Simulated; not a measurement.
Single points on Sm(fmdH)3 (C₃H₉N₆Sm).

```yaml
crystal:
  periodic: [false, false, false]
  atoms:
    - {symbol: Sm, position_ang: [-0.149000, 0.147147, 0.012807]}
    - {symbol: N, position_ang: [0.732468, -0.253818, 2.253101]}
    - {symbol: C, position_ang: [1.982026, -0.188268, 1.812880]}
    - {symbol: N, position_ang: [2.207145, 0.291713, 0.597072]}
    - {symbol: H, position_ang: [0.654132, -0.682600, 3.170644]}
    - {symbol: H, position_ang: [2.825814, -0.546382, 2.444732]}
    - {symbol: H, position_ang: [3.181659, 0.242320, 0.315805]}
    - {symbol: N, position_ang: [-2.456656, 0.873122, 0.251122]}
    - {symbol: C, position_ang: [-2.151648, 2.135087, -0.020064]}
    - {symbol: N, position_ang: [-0.883069, 2.448983, -0.246738]}
    - {symbol: H, position_ang: [-3.451147, 0.708136, 0.371236]}
    - {symbol: H, position_ang: [-2.945017, 2.915010, -0.058794]}
    - {symbol: H, position_ang: [-0.728282, 3.437485, -0.417315]}
    - {symbol: N, position_ang: [-0.290886, -2.207043, -0.584632]}
    - {symbol: C, position_ang: [0.195397, -1.973119, -1.796094]}
    - {symbol: N, position_ang: [0.251415, -0.721147, -2.231135]}
    - {symbol: H, position_ang: [-0.234453, -3.182031, -0.305842]}
    - {symbol: H, position_ang: [0.568154, -2.811102, -2.426980]}
    - {symbol: H, position_ang: [0.691947, -0.633512, -3.141816]}
basis:
  gaussian: {orbitals: def2-TZVP, initial_orbitals: start.molden}
magnetization: {spin_polarized: true, initial_magnetization: 5}
hamiltonian: {xc: pbe, dispersion: d4}
scf: {omitted_lower_state_checks: [starts]}
output: {forces: true, orbitals: {seedname: orbitals}}
```

The file start.molden holds the orbitals of an earlier run on this structure, at another level or in another basis.

```sh
$ dft run in.yaml --threads 4 --pin off --events-out ev --progress --plain --max-ram 6963MiB
```

Output, abridged:

```
Functional definition: PBE
basis functions trapped inside cores are left out: 1
2643 factors; their error is unknown
mean field evaluation 1: about -30097.5890 eV, gradient 1.1e1 eV
mean field evaluation 2: about -30098.0539 eV, gradient 5.8e0 eV
mean field evaluation 4: about -30098.0602 eV, gradient 5.0e-1 eV
mean field evaluation 8: about -30098.0620 eV, gradient 2.1e-3 eV
mean field evaluation 16: about -30098.0620 eV, gradient 3.4e-5 eV
mean field -30098.06198760 eV, -1106.0833768452 hartree, gradient 6.3e-7 eV, S^2 8.888079; 0 other end points of the search recorded, 0 dependent functions left out
reference -30098.06207598 eV, -1106.0833800931 hartree; 54, 49 occupied and 371, 376 virtual orbitals, 2643 factors
Total energy: -30098.55513495 eV, -1106.1014996760 hartree
Atom 0 at    -0.149000     0.147147     0.012807 Å, force     0.037598    -0.041573     0.004097 eV/Å
Atom 1 at     0.732468    -0.253818     2.253101 Å, force    -0.122621     0.063838     0.036653 eV/Å
Atom 2 at     1.982026    -0.188268     1.812880 Å, force     0.344737    -0.146024     0.246427 eV/Å
Atom 3 at     2.207145     0.291713     0.597072 Å, force    -0.008512     0.172692    -0.034104 eV/Å
Atom 4 at     0.654132    -0.682600     3.170644 Å, force    -0.028385    -0.044433     0.055200 eV/Å
Atom 5 at     2.825814    -0.546382     2.444732 Å, force    -0.097417     0.033878    -0.085466 eV/Å
Atom 6 at     3.181659     0.242320     0.315805 Å, force     0.062869    -0.028308    -0.062378 eV/Å
Atom 7 at    -2.456656     0.873122     0.251122 Å, force    -0.014079    -0.105805     0.060308 eV/Å
Atom 8 at    -2.151648     2.135087    -0.020064 Å, force    -0.294123     0.293061    -0.014998 eV/Å
Atom 9 at    -0.883069     2.448983    -0.246738 Å, force     0.104262     0.009397    -0.045775 eV/Å
Atom 10 at    -3.451147     0.708136     0.371236 Å, force    -0.069543    -0.038132    -0.001171 eV/Å
Atom 11 at    -2.945017     2.915010    -0.058794 Å, force     0.100350    -0.097815     0.004200 eV/Å
Atom 12 at    -0.728282     3.437485    -0.417315 Å, force     0.035791     0.078136    -0.001787 eV/Å
Atom 13 at    -0.290886    -2.207043    -0.584632 Å, force    -0.182302     0.011314     0.041853 eV/Å
Atom 14 at     0.195397    -1.973119    -1.796094 Å, force     0.157742    -0.340483    -0.242559 eV/Å
Atom 15 at     0.251415    -0.721147    -2.231135 Å, force    -0.072009     0.116190    -0.024178 eV/Å
Atom 16 at    -0.234453    -3.182031    -0.305842 Å, force     0.030648    -0.058588     0.057858 eV/Å
Atom 17 at     0.568154    -2.811102    -2.426980 Å, force    -0.035163     0.097384     0.078878 eV/Å
Atom 18 at     0.691947    -0.633512    -3.141816 Å, force     0.050156     0.025272    -0.073057 eV/Å
Dipole moment:     0.129866    -0.125331    -0.014193 e Å
Checks for a lower state left out: starts
```

Hardware: 4 threads of Arm Neoverse V2 on a shared host. Wall time 2 min, peak host memory 3 GiB.

The first input with `hamiltonian: {xc: {name: revPBE}, dispersion: d4}`, `output: {orbitals: {seedname: orbitals}}` (abridged; 74 s):

```
Functional definition: revPBE
basis functions trapped inside cores are left out: 1
mean field evaluation 16: about -30110.5804 eV, gradient 4.2e-5 eV
mean field -30110.58041732 eV, -1106.5434206520 hartree, gradient 9.0e-6 eV, S^2 8.888945
Total energy: -30111.93695561 eV, -1106.5932725147 hartree
Checks for a lower state left out: starts
```

As the first input, with `hamiltonian: {xc: pbe0, dispersion: d4}`, `output: {orbitals: {seedname: orbitals}}` (abridged; 3.1 min):

```
Functional definition: PBE0
basis functions trapped inside cores are left out: 1
the host lacks memory for fits, so the integrals are decomposed
mean field evaluation 16: about -30096.4245 eV, gradient 2.5e-5 eV
mean field -30096.42453533 eV, -1106.0232015843 hartree, gradient 8.6e-6 eV, S^2 8.768088
Total energy: -30096.85138638 eV, -1106.0388880710 hartree
Checks for a lower state left out: starts
```

First input, but with `gaussian: {orbitals: def2-SVP, initial_orbitals: start.molden}`, `correlation: {method: mp2}`, `output: {orbitals: {seedname: orbitals}}` and without the key `hamiltonian` (abridged; 57 s):

```
Functional definition: HF
basis functions trapped inside cores are left out: 1
mean field evaluation 16: about -29972.3793 eV, gradient 1.0e-3 eV
mean field -29972.37927484 eV, -1101.4646223421 hartree, gradient 2.8e-6 eV, S^2 8.756134
13 core orbitals not correlated: weight in the atoms' cores, before any rotation towards them, 1.000 or more for the frozen orbitals, at most 0.000 for the correlated occupied ones
second order -60.39195638 eV of doubles, -0.00000000 eV of singles
Total energy: -30032.77123123 eV, -1103.6839858041 hartree
Checks for a lower state left out: starts
```

As the first input, with `gaussian: {orbitals: def2-SVP, initial_orbitals: start.molden}`, `output: {orbitals: {seedname: orbitals}}` (abridged; 39 s):

```
Functional definition: PBE
basis functions trapped inside cores are left out: 1
mean field evaluation 16: about -30083.6824 eV, gradient 6.0e-5 eV
mean field -30083.68243782 eV, -1105.5549381374 hartree, gradient 2.9e-6 eV, S^2 8.903128
Total energy: -30084.17560114 eV, -1105.5730615552 hartree
Checks for a lower state left out: starts
```

As the first input, with `gaussian: {orbitals: def2-SVP, initial_orbitals: start.molden}`, `hamiltonian: {xc: pbe0, dispersion: d4}`, `output: {orbitals: {seedname: orbitals}}` (abridged; 1.9 min):

```
Functional definition: PBE0
basis functions trapped inside cores are left out: 1
mean field evaluation 16: about -30082.2345 eV, gradient 2.8e-5 eV
mean field evaluation 32: about -30082.2345 eV, gradient 5.6e-6 eV
mean field -30082.23446007 eV, -1105.5017259369 hartree, gradient 5.6e-6 eV, S^2 8.770895
Total energy: -30082.66132522 eV, -1105.5174129415 hartree
Checks for a lower state left out: starts
```

The first input with `hamiltonian: {xc: r2scan, dispersion: d4}` (abridged; 4.8 min):

```
Functional definition: r2SCAN
basis functions trapped inside cores are left out: 1
mean field evaluation 16: about -30105.6922 eV, gradient 1.0e-5 eV
mean field -30105.69215595 eV, -1106.3637803600 hartree, gradient 2.7e-7 eV, S^2 8.812374
Total energy: -30105.83098245 eV, -1106.3688821397 hartree
Atom 0 force     0.039451    -0.045712    -0.000125 eV/Å
Atom 1 force     0.135471    -0.030996     0.061218 eV/Å
Atom 2 force     0.218778    -0.106788     0.148436 eV/Å
Atom 3 force     0.085869    -0.040275     0.125417 eV/Å
Atom 4 force     0.017845     0.097964    -0.241817 eV/Å
Atom 5 force    -0.278936     0.110861    -0.213885 eV/Å
Atom 6 force    -0.240195     0.003235     0.069529 eV/Å
Atom 7 force    -0.092195     0.137593    -0.017518 eV/Å
Atom 8 force    -0.195656     0.193854    -0.012770 eV/Å
Atom 9 force    -0.140943     0.084071     0.006110 eV/Å
Atom 10 force     0.258619     0.043407    -0.028157 eV/Å
Atom 11 force     0.266896    -0.261851     0.012552 eV/Å
Atom 12 force    -0.042315    -0.248956     0.042067 eV/Å
Atom 13 force     0.034116    -0.080880    -0.117749 eV/Å
Atom 14 force     0.117372    -0.216077    -0.141832 eV/Å
Atom 15 force     0.031059    -0.137253    -0.045987 eV/Å
Atom 16 force    -0.002831     0.244474    -0.073241 eV/Å
Atom 17 force    -0.115281     0.277697     0.207175 eV/Å
Atom 18 force    -0.097121    -0.024366     0.220576 eV/Å
Dipole moment:     0.136296    -0.132297    -0.014445 e Å
Checks for a lower state left out: starts
```

Geometry: r2SCAN-D4/def2-SVP.

In the def2 sets Sm takes a core potential; there is no spin–orbit coupling. Correlated methods freeze 13 core orbitals; core or outer-core shells of Sm are correlated, in sets that lack core-valence functions. With an open 4f shell the SCF may have ended on a state above the lowest. At PBE-D4/def2-TZVP, revPBE-D4/def2-TZVP, PBE-D4/def2-SVP the charge 0 sextet is spin-contaminated (final ⟨S²⟩ up to 8.90, 8.75 for a pure state). No other spin state of charge 0 was run.
